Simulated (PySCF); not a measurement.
C3H7NSi. Atoms are numbered in the order given.

```xyz
12

Si    -0.0030     1.8339     0.0000
C      0.0150    -0.0540     0.0000
N      1.0644    -0.8096     0.0000
C      0.2286    -2.0258     0.0000
C     -1.0370    -1.1390     0.0000
H     -0.7337     2.3225    -1.2096
H      1.3956     2.3461     0.0000
H     -0.7337     2.3225     1.2096
H      0.3875    -2.6511     0.8936
H      0.3875    -2.6511    -0.8936
H     -1.6758    -1.1921     0.8959
H     -1.6758    -1.1921    -0.8959
```
Charge 0, spin multiplicity 1.

Geometry: PBE0-D3(BJ)/def2-SVP. This is a generated structure with no PubChem entry under its InChIKey; it may be hypothetical.

These are PBE0/def2-TZVP run with PySCF values and carry that method's errors.

ESP charges are fitted to the potential on shells at 1.4 to 2.0 van der Waals radii. Atomic charges (e):

| atom | Löwdin | IAO | Mulliken | ESP fit | meta-Löwdin |
|---|---|---|---|---|---|
| Si1 | 0.30 | 0.59 | 0.17 | -0.05 | 0.45 |
| C2 | -0.36 | -0.11 | -0.04 | 0.63 | -0.08 |
| N3 | 0.11 | -0.29 | -0.21 | -0.63 | -0.26 |
| C4 | -0.27 | -0.15 | -0.10 | 0.34 | -0.10 |
| C5 | -0.24 | -0.31 | -0.24 | -0.63 | -0.25 |
| H6 | -0.03 | -0.12 | -0.02 | -0.02 | -0.08 |
| H7 | -0.02 | -0.10 | 0.00 | 0.00 | -0.07 |
| H8 | -0.03 | -0.12 | -0.02 | -0.02 | -0.08 |
| H9 | 0.13 | 0.15 | 0.11 | 0.02 | 0.12 |
| H10 | 0.13 | 0.15 | 0.11 | 0.02 | 0.12 |
| H11 | 0.14 | 0.15 | 0.12 | 0.16 | 0.12 |
| H12 | 0.14 | 0.15 | 0.12 | 0.16 | 0.12 |

Computed Mayer and Wiberg (Löwdin basis) orders of the bonds:
```json
[
 {"bond": "Si1–C2", "Mayer": "0.96", "Wiberg": "1.11"},
 {"bond": "C2–N3", "Mayer": "1.85", "Wiberg": "2.12"},
 {"bond": "N3–C4", "Mayer": "1.03", "Wiberg": "1.27"},
 {"bond": "C2–C5", "Mayer": "1.00", "Wiberg": "1.19"},
 {"bond": "C4–C5", "Mayer": "1.04", "Wiberg": "1.17"},
 {"bond": "Si1–H6", "Mayer": "0.95", "Wiberg": "0.95"},
 {"bond": "Si1–H7", "Mayer": "0.96", "Wiberg": "0.95"},
 {"bond": "Si1–H8", "Mayer": "0.95", "Wiberg": "0.95"},
 {"bond": "C4–H9", "Mayer": "0.94", "Wiberg": "0.88"},
 {"bond": "C4–H10", "Mayer": "0.94", "Wiberg": "0.88"},
 {"bond": "C5–H11", "Mayer": "0.94", "Wiberg": "0.86"},
 {"bond": "C5–H12", "Mayer": "0.94", "Wiberg": "0.86"}
]
```
